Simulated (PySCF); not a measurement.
Start geometry of `[PH3+][B@H-](Br)CCl` from GFN2-xTB (Å):
```
atom  x, y, z in Å
P1     1.376   -0.011    0.234
B2    -0.302    0.520   -0.661
Br3   -0.443    2.368    0.089
C4    -1.407   -0.480   -0.077
Cl5   -0.612   -1.957    0.538
H6     2.350    0.968    0.060
H7     2.126   -1.129    0.048
H8     1.293    0.053    1.597
H9    -0.173    0.556   -1.818
H10   -2.161   -0.829   -0.807
H11   -2.009   -0.084    0.781
```

**Question.** What comes out of this run: PBE0-D3(BJ)/def2-SVP geometry optimisation, gas phase in PySCF 2.14.0?

**Answer.** 
```
atom  x, y, z in Å
P1     1.3999    0.1412    0.3391
B2    -0.2892    0.4482   -0.6312
Br3   -0.6831    2.3882   -0.2142
C4    -1.4087   -0.5286   -0.0309
Cl5   -0.7822   -2.2264    0.0284
H6     2.3853    1.1114    0.0527
H7     2.1092   -1.0674    0.1490
H8     1.3237    0.2210    1.7492
H9     0.0045    0.2835   -1.7983
H10   -2.3092   -0.5408   -0.6607
H11   -1.7138   -0.2745    0.9942
```

The energy falls by 32.5 kJ/mol over 11 energy and gradient evaluations, the largest force component goes from 0.0273 to 2.0e-04 Eh/bohr, and the atoms move by 0.304 Å rms after alignment. The bond that changes most is P1–H7 (ends: phosphorus bonded to B and 3 H; P–H hydrogen), which lengthens by 0.055 Å. Bonds longer at the end by more than 0.005 Å: 6 of 10; shorter: 2. Among the angles that change most is B2–P1–H7, from 128.9° to 119.8°. Among the dihedrals that turn most is H9–B2–C4–Cl5, from 101° to 67°. Rotational constants go from 3515, 959.0, 794.5 to 3134, 881.9, 710.0 MHz. The orientation of the end geometry is arbitrary; only internal coordinates are fixed.

The run used 126 basis functions and 71 SCF cycles in all.

No frequency check. The numbers are those of one conformer.

The PBE0-D3(BJ)/def2-SVP geometry optimisation behind this (11 atoms in its input) took 85 s of wall time on one thread of Arm Neoverse V2, with a peak memory of 0.54 GiB. The host was shared with other jobs, which can slow a run.
